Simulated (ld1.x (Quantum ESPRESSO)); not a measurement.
**Building the RRKJ potential for Ce (PBEsol, fully relativistic).**

```
Element                 : Ce (Z = 58)
Generator               : ld1.x (Quantum ESPRESSO) 7.5
Type                    : norm-conserving RRKJ (Kleinman–Bylander form)
Functional              : PBEsol
Relativity              : fully relativistic
Frozen core             : [Xe]
Valence charge          : 4
Reference configuration : 4f1 5d1 6s1.5 6p0.5
Partial waves           : 6p (bound): rc 4.20 bohr; 5d (bound): rc 3.30 bohr; 4f (bound): rc 1.50 bohr; 6s (bound): rc 3.55 bohr
Local potential         : the s channel
Core correction         : Bessel-smoothed model core, default radius (core density twice the valence density)
rho0                    : 0.005
```

Open shells are filled in proportion to 2j + 1 (rel_dist='average').

All-electron outer shells of the reference configuration (PBEsol, scalar-relativistic, ld1.x):

```csv
shell,level (eV),outermost node (bohr),outermost maximum (bohr)
5s,-41.20,0.75,1.37
5p,-23.80,0.81,1.55
4f,-6.00,–,0.71
6s,-4.10,1.81,3.72
5d,-3.53,0.92,2.15
6p,-1.61,2.15,4.84
```

(1) Does this generation succeed?

Results:

(1) No. ld1.x (Quantum ESPRESSO) 7.5 stopped with "compute_phi: phi has nodes before r_c": the RRKJ expansion in Bessel functions gave a pseudo-wave with a node inside its radius. Before that it printed "This function has    1 nodes for 0 < r <    4.219".

Timing: the calculation behind this lasted 0.73 s of wall time on one thread (processor not recorded).
